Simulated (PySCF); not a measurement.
# Electron correlation in Po⁻ (polonium, charge -1)

[Xe] 4f14 5d10 6s2 6p5, 2P determinant. Computed with PySCF 2.14 in aug-cc-pVTZ-PP with ECP60MDF, with a scalar-relativistic core potential. Frozen: 5s2 5p6 5d10; 7 electrons correlated.

```tsv
level	correlation energy (mhartree)
CCSD	-117.98
(T)	-4.97
CCSD(T)	-122.95
```

Diagnostics: T1 = 0.0095, D1 = 0.0199, largest double amplitude 0.030.

**Question.** Is a single reference adequate?

**Answer.** Yes, within this model without spin-orbit coupling: T1 lies below 0.03 and no double amplitude reaches 0.07.
